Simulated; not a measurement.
**Worked example: C2H2F2Si + CHBr2 → C2H2FSi + CHBr2F**

Gas-phase species: C2H2F2Si `C#C[SiH](F)F`, singlet; CHBr2 `Br[CH]Br`, doublet; C2H2FSi `C#C[SiH]F`, doublet; CHBr2F (dibromofluoromethane) `FC(Br)Br`, singlet. A radical takes F: the energy is the difference in strength between the Si–F bond broken and the C–F bond made.

Shapes, held fixed at every level: PBE0-D4/def2-TZVP. Programs: an electronic-structure code. The zero-point and thermal change to 298 K, harmonic and unscaled (PBE0-D4/def2-TZVP), is +2.3 kJ/mol.

At CCSD(T)/def2-TZVPP; 1 Eh = 2625.50 kJ/mol:

| species | energy (Eh) |
| --- | --- |
| C2H2F2Si | -565.893814 |
| CHBr2 | -5183.979817 |
| C2H2FSi | -466.014642 |
| CHBr2F | -5283.774106 |

Problem. Work out ΔH(298 K) of the reaction at this level.

Solution. 
1. Products less reactants: (-466.014642) + (-5283.774106) − [(-565.893814) + (-5183.979817)] = 0.084883 Eh = +222.9 kJ/mol.
2. With the thermal change: +222.9 + (+2.3) = +225.2 kJ/mol.

Other levels give +189.1 (PBE-D4/def2-TZVPP) to +246.6 kJ/mol (HF/def2-TZVPP). No measured value is set beside it here. Spin contamination: C2H2FSi (⟨S²⟩ up to 0.82). Open shells run unrestricted. Relativity is left out for Br. Outer-core shells of Br are correlated, in sets that cover them unevenly. The median of the other correlated levels is +212.4 kJ/mol.

Cost: 24 timed runs behind this (inputs of 4 to 7 atoms) took 1.5 s to 3.1 min of wall time each (median 7.8 s), on 2 to 4 threads of Arm Neoverse V1 (where recorded). Of these: PBE-D4/def2-TZVPP single point (4 runs), 1.5 to 4.9 s each; PBE0-D4/def2-TZVP vibrational analysis (4 runs), 59 s to 2.3 min each. Each time covers all that its run computed. Some hosts were shared with other jobs. The program was a development build.
